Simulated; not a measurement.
# Molecular dynamics of HLiO2Zn

input.yaml

```yaml
crystal:
  periodic: [false, false, false]
  atoms:
    - { symbol: Li, position_ang: [1.098243, -2.334245, 1.639446] }
    - { symbol: O, position_ang: [0.591817, -1.025632, 0.913847] }
    - { symbol: Zn, position_ang: [-0.004586, 0.153865, -0.20073] }
    - { symbol: O, position_ang: [-0.361917, 1.563119, -1.231076] }
    - { symbol: H, position_ang: [-1.255556, 1.943553, -1.16229] }
basis:
  gaussian: { orbitals: def2-SVP }
hamiltonian:
  xc: pbe0
md:
  timestep: 0.25
  n_steps: 100
  ensemble: nve
  temperature: 700.0
  initial_velocities: maxwell_boltzmann
  seed: 85752
scf:
  lower_state_search: "off"
```

Command:

```bash
$ dft run input.yaml --threads 1 --pin off --max-ram 2048MiB --backend cpu --events-out ev --progress --plain --runs-dir out
```

It goes on from the last frame of an earlier run, with new velocities.

Output, in part (one step line in 4, the closing report, with atoms numbered from 0):

```
md step     0: t =     0.00 fs  T =   700.0 K  F+E_penalty+E_count = -52714.12860079 eV  E_kin = 0.271446 eV  conserved = -52713.85715479 eV  (16 SCF iters)
md step     4: t =     1.00 fs  T =   651.0 K  F+E_penalty+E_count = -52714.10951676 eV  E_kin = 0.252431 eV  conserved = -52713.85708547 eV  (15 SCF iters)
md step     8: t =     2.00 fs  T =   605.7 K  F+E_penalty+E_count = -52714.09194835 eV  E_kin = 0.234868 eV  conserved = -52713.85708002 eV  (15 SCF iters)
md step    12: t =     3.00 fs  T =   568.3 K  F+E_penalty+E_count = -52714.07751543 eV  E_kin = 0.220381 eV  conserved = -52713.85713431 eV  (15 SCF iters)
md step    16: t =     4.00 fs  T =   509.1 K  F+E_penalty+E_count = -52714.05458026 eV  E_kin = 0.197437 eV  conserved = -52713.85714350 eV  (15 SCF iters)
md step    20: t =     5.00 fs  T =   425.5 K  F+E_penalty+E_count = -52714.02204170 eV  E_kin = 0.164988 eV  conserved = -52713.85705337 eV  (15 SCF iters)
md step    24: t =     6.00 fs  T =   366.6 K  F+E_penalty+E_count = -52713.99917548 eV  E_kin = 0.142165 eV  conserved = -52713.85701058 eV  (14 SCF iters)
md step    28: t =     7.00 fs  T =   356.0 K  F+E_penalty+E_count = -52713.99512130 eV  E_kin = 0.138036 eV  conserved = -52713.85708505 eV  (15 SCF iters)
md step    32: t =     8.00 fs  T =   355.7 K  F+E_penalty+E_count = -52713.99504048 eV  E_kin = 0.137923 eV  conserved = -52713.85711729 eV  (15 SCF iters)
md step    36: t =     9.00 fs  T =   347.3 K  F+E_penalty+E_count = -52713.99174518 eV  E_kin = 0.134679 eV  conserved = -52713.85706596 eV  (15 SCF iters)
md step    40: t =    10.00 fs  T =   358.5 K  F+E_penalty+E_count = -52713.99604495 eV  E_kin = 0.139008 eV  conserved = -52713.85703730 eV  (14 SCF iters)
md step    44: t =    11.00 fs  T =   405.0 K  F+E_penalty+E_count = -52714.01412703 eV  E_kin = 0.157039 eV  conserved = -52713.85708789 eV  (15 SCF iters)
md step    48: t =    12.00 fs  T =   456.2 K  F+E_penalty+E_count = -52714.03407807 eV  E_kin = 0.176918 eV  conserved = -52713.85716014 eV  (15 SCF iters)
md step    52: t =    13.00 fs  T =   470.6 K  F+E_penalty+E_count = -52714.03962081 eV  E_kin = 0.182478 eV  conserved = -52713.85714326 eV  (15 SCF iters)
md step    56: t =    14.00 fs  T =   456.7 K  F+E_penalty+E_count = -52714.03416001 eV  E_kin = 0.177097 eV  conserved = -52713.85706320 eV  (15 SCF iters)
md step    60: t =    15.00 fs  T =   455.7 K  F+E_penalty+E_count = -52714.03378023 eV  E_kin = 0.176700 eV  conserved = -52713.85708006 eV  (15 SCF iters)
md step    64: t =    16.00 fs  T =   459.2 K  F+E_penalty+E_count = -52714.03521161 eV  E_kin = 0.178063 eV  conserved = -52713.85714893 eV  (15 SCF iters)
md step    68: t =    17.00 fs  T =   431.4 K  F+E_penalty+E_count = -52714.02443272 eV  E_kin = 0.167307 eV  conserved = -52713.85712572 eV  (15 SCF iters)
md step    72: t =    18.00 fs  T =   385.0 K  F+E_penalty+E_count = -52714.00634900 eV  E_kin = 0.149297 eV  conserved = -52713.85705245 eV  (14 SCF iters)
md step    76: t =    19.00 fs  T =   362.1 K  F+E_penalty+E_count = -52713.99744425 eV  E_kin = 0.140409 eV  conserved = -52713.85703518 eV  (14 SCF iters)
md step    80: t =    20.00 fs  T =   373.1 K  F+E_penalty+E_count = -52714.00177329 eV  E_kin = 0.144682 eV  conserved = -52713.85709091 eV  (15 SCF iters)
md step    84: t =    21.00 fs  T =   386.1 K  F+E_penalty+E_count = -52714.00684527 eV  E_kin = 0.149714 eV  conserved = -52713.85713160 eV  (15 SCF iters)
md step    88: t =    22.00 fs  T =   379.4 K  F+E_penalty+E_count = -52714.00418206 eV  E_kin = 0.147107 eV  conserved = -52713.85707469 eV  (15 SCF iters)
md step    92: t =    23.00 fs  T =   383.5 K  F+E_penalty+E_count = -52714.00574010 eV  E_kin = 0.148716 eV  conserved = -52713.85702403 eV  (14 SCF iters)
md step    96: t =    24.00 fs  T =   423.9 K  F+E_penalty+E_count = -52714.02147716 eV  E_kin = 0.164384 eV  conserved = -52713.85709326 eV  (14 SCF iters)
md step   100: t =    25.00 fs  T =   464.3 K  F+E_penalty+E_count = -52714.03721336 eV  E_kin = 0.180063 eV  conserved = -52713.85714995 eV  (15 SCF iters)
Total energy: -52714.03727427 eV, -1937.2051389716 hartree
Atom 0 at     1.185190    -2.424043     1.617418 Å, force    -0.386140     1.065522    -0.542029 eV/Å
Atom 1 at     0.647928    -1.017766     0.872486 Å, force     0.162869    -1.249684     0.615542 eV/Å
Atom 2 at    -0.051574     0.164505    -0.170639 Å, force     0.503878     0.481769    -0.212245 eV/Å
Atom 3 at    -0.272256     1.577261    -1.267768 Å, force    -0.348820    -0.418497     0.170140 eV/Å
Atom 4 at    -1.120194     1.522343    -1.723531 Å, force     0.068213     0.120890    -0.031408 eV/Å
Dipole moment:     0.027480    -1.243316     0.556373 e Å
```

All steps were run. The conserved energy stayed within 0.029 meV per atom of its start (net change 0.001 meV per atom), so the integration is sound. A run of 0.025 ps of so small a system gives no equilibrium averages.

The same pairs are bonded in the first frame and the last. Pairs count as bonded within 1.25 times the sum of covalent radii (0.12 Å more for H–H).

Last frame:

```xyz
5
Properties=species:S:1:pos:R:3
Li 1.185 -2.424 1.617
O 0.648 -1.018 0.873
Zn -0.052 0.165 -0.171
O -0.272 1.577 -1.268
H -1.120 1.522 -1.724
```

Run time: 2.4 min on 1 thread of Intel(R) Xeon(R) Platinum 8488C (Sapphire Rapids) (shared host), peak memory 0.15 GiB.
